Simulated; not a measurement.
Ce4+, configuration [Xe].

Method: Dirac Kohn-Sham, PW91, spin-unpolarised, spherical densities, point nucleus; computed with a radial shooting solver on a logarithmic mesh with Libxc functionals.

Energy parts (hartree):
part                       energy
total                  -8863.5838
kinetic                 9510.6907
electron-nucleus      -21502.5825
Hartree                 3338.0656
exchange-correlation    -209.7576

Orbitals (lengths in bohr, moments of r in powers of bohr):
orbital  occ.  eigenvalue (hartree)   <1/r>
1s1/2       2             -1480.413   63.36
2s1/2       2             -238.3256   14.93
2p1/2       2             -225.1042   14.92
2p3/2       4             -208.6884   13.51
3s1/2       2             -52.65175   5.388
3p1/2       2             -47.05424   5.301
3p3/2       4             -43.82915   4.951
3d3/2       4             -34.04027   4.816
3d5/2       6             -33.34806   4.727
4s1/2       2             -11.95295   2.242
4p1/2       2              -9.86912   2.140
4p3/2       4              -9.16823   2.026
4d3/2       4              -5.74110   1.814
4d5/2       6              -5.61701   1.786
5s1/2       2              -2.89931  0.9148
5p1/2       2              -2.29178  0.8267
5p3/2       4              -2.17252  0.7890
4f5/2       0              -1.74581   1.318
4f7/2       0              -1.73136   1.308
5d3/2       0              -1.31343  0.6114
5d5/2       0              -1.29827  0.6040
6s1/2       0              -1.08934  0.4215
6p1/2       0              -0.90602  0.3820
6p3/2       0              -0.87662  0.3713

The highest occupied level is 5p3/2 at -59.117 eV. The density falls to 0.001 e/bohr^3 at r = 3.31 bohr.

Cost: the calculation behind this needed 0.16 s (wall time) on one thread (processor not recorded).
